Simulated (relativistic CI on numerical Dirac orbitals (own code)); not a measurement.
Level scheme of Og⁴¹⁺

Method of calculation: Dirac-Coulomb-Breit CI, KLI orbitals optimised for each configuration, QED by a radiative potential, unscaled Slater integrals (own radial code, finite nucleus).

CI space (outside the closed core [Kr] 4d10 4f14): 5s2.5p6.5d9, 5s2.5p6.5d8.5f, 5s2.5p5.5d10, 5s2.5p6.5d8.6s, 5s2.5p6.5d8.5g, 5s2.5p5.5d9.5f, 5s.5p6.5d10, 5s2.5p6.5d7.5f.6s, 5s2.5p6.5d8.6p, 5s2.5p5.5d9.5g, 5s.5p6.5d9.5f, 5s2.5p6.5d7.6s.6p, 5s2.5p6.5d8.6d, 5s2.5p5.5d9.6s, 5s2.5p6.5d7.6s2, 5s2.5p6.5d6.5f.6s2, 5s2.5p6.5d6.5g.6s2, 5s2.5p5.5d7.5f.6s2. Double excitations out of closed p, d and f shells are left out; levels of such configurations are missing from the list, as are those of other unlisted configurations, and high levels can miss mixing partners.

The lowest level is 5s2.5p6.5d9 2D_5/2, with 100 % of that term; Hund's rules for 5s2.5p6.5d9 give 2D with J = 5/2, in agreement.

```csv
No.,Configuration,Term,J,E (cm⁻¹),%,Next component (%),Lifetime (s),jj configuration (%)
1,5s2.5p6.5d9,2D,5/2,0,100,,,5d5/2^5 (100)
2,5s2.5p6.5d9,2D,3/2,420831,100,,8.38e-07,5d3/2^3 5d5/2^6 (100)
3,5s2.5p6.5d8.5f,2F°,5/2,1821222,28,26 4D°,6.56e-10,5d5/2^4 5f5/2 (100)
4,5s2.5p6.5d8.5f,4P°,3/2,1828574,34,19 4D°,1.22e-10,5d5/2^4 5f5/2 (94)
5,5s2.5p6.5d8.5f,4F°,7/2,1836986,40,18 2G°,8.39e-10,5d5/2^4 5f5/2 (94)
6,5s2.5p6.5d8.5f,2I°,13/2,1853220,44,32 4I°,,5d5/2^4 5f5/2 (100)
7,5s2.5p6.5d8.5f,4G°,9/2,1859884,34,21 2H°,3.40e-04,5d5/2^4 5f5/2 (98)
8,5s2.5p6.5d8.5f,2F°,5/2,1861939,38,19 4F°,7.91e-09,5d5/2^4 5f5/2 (94)
9,5s2.5p6.5d8.5f,4H°,11/2,1870221,37,28 2H°,4.03e-03,5d5/2^4 5f5/2 (98)
10,5s2.5p6.5d8.5f,2G°,7/2,1885847,34,23 4F°,3.26e-09,5d5/2^4 5f5/2 (96)
11,5s2.5p6.5d8.5f,2D°,3/2,1888481,46,23 4D°,1.95e-09,5d5/2^4 5f5/2 (98)
12,5s2.5p6.5d8.5f,2H°,9/2,1903125,37,25 2G°,1.16e-03,5d5/2^4 5f5/2 (98)
13,5s2.5p6.5d8.5f,2P°,1/2,1908132,49,47 4D°,2.71e-09,5d5/2^4 5f5/2 (99)
14,5s2.5p5.5d10,2P°,3/2,1928398,53,23 5s2.5p6.5d8.5f 2P°,1.05e-10,5p3/2^3 (53)
15,5s2.5p6.5d8.5f,4I°,15/2,1946644,83,17 2K°,9.89e-05,5d5/2^4 5f7/2 (100)
16,5s2.5p6.5d8.5f,2P°,1/2,1952447,47,30 2S°,9.46e-10,5d5/2^4 5f7/2 (99)
17,5s2.5p6.5d8.5f,2G°,9/2,1954192,53,31 4F°,4.68e-06,5d5/2^4 5f7/2 (97)
18,5s2.5p6.5d8.5f,2F°,5/2,1956732,52,22 4G°,7.69e-09,5d5/2^4 5f5/2 (93)
19,5s2.5p6.5d8.5f,4H°,13/2,1963121,68,29 2I°,8.69e-05,5d5/2^4 5f7/2 (99)
20,5s2.5p6.5d8.5f,2F°,7/2,1978671,49,23 4D°,2.00e-09,5d5/2^4 5f7/2 (97)
21,5s2.5p6.5d8.5f,2H°,11/2,1982359,47,44 4G°,4.94e-05,5d5/2^4 5f7/2 (98)
22,5s2.5p6.5d8.5f,2G°,9/2,2010459,46,37 4F°,3.42e-05,5d5/2^4 5f7/2 (98)
23,5s2.5p6.5d8.5f,4G°,11/2,2027155,50,41 2H°,3.59e-05,5d5/2^4 5f7/2 (99)
24,5s2.5p6.5d8.5f,2D°,5/2,2029069,47,27 2F°,6.21e-09,5d5/2^4 5f7/2 (92)
25,5s2.5p6.5d8.5f,2P°,3/2,2042770,38,34 2D°,1.32e-10,5d5/2^4 5f7/2 (95)
26,5s2.5p6.5d8.5f,2F°,7/2,2078106,52,20 4D°,2.32e-10,5d5/2^4 5f7/2 (99)
27,5s2.5p6.5d8.5f,2D°,3/2,2078596,22,22 5s2.5p5.5d10 2P°,1.36e-12,5d5/2^4 5f7/2 (46)
28,5s2.5p6.5d8.5f,2G°,7/2,2091427,26,23 4G°,1.09e-12,5d5/2^4 5f7/2 (68)
29,5s2.5p6.5d8.5f,2F°,5/2,2092079,27,20 4F°,1.05e-12,5d5/2^4 5f7/2 (72)
30,5s2.5p6.5d8.5f,4F°,3/2,2225752,76,13 2D°,2.62e-09,5d3/2^3 5d5/2^5 5f5/2 (98)
```

Energies count from the lowest computed level; ° marks odd parity; lifetimes are radiative, by E1, M1, E2, M2, E3 decay to levels of this space only; some are left blank where a channel outside the calculation adds to the decay or the decay crosses a small, uncertain gap. Filled j subshells are mostly left out of the jj labels.

The mean weight of the leading LS term, summed over parents, in these 30 levels is 48 %, and that of the leading jj configuration (from the same eigenvectors) 92 %, so jj coupling describes them better and the LS labels are nominal.

At this charge energies of transitions that change n are usually good to better than 1 %, and those within a shell (Δn = 0) to a few per cent.

LS names give the leading component of a level, which can be under half, so a name can repeat, a term be missing and a line seem to break the LS rules.

The run behind this needed 4.2 s on one thread of Intel Xeon Platinum 8375C (Ice Lake). The host was shared with other jobs.
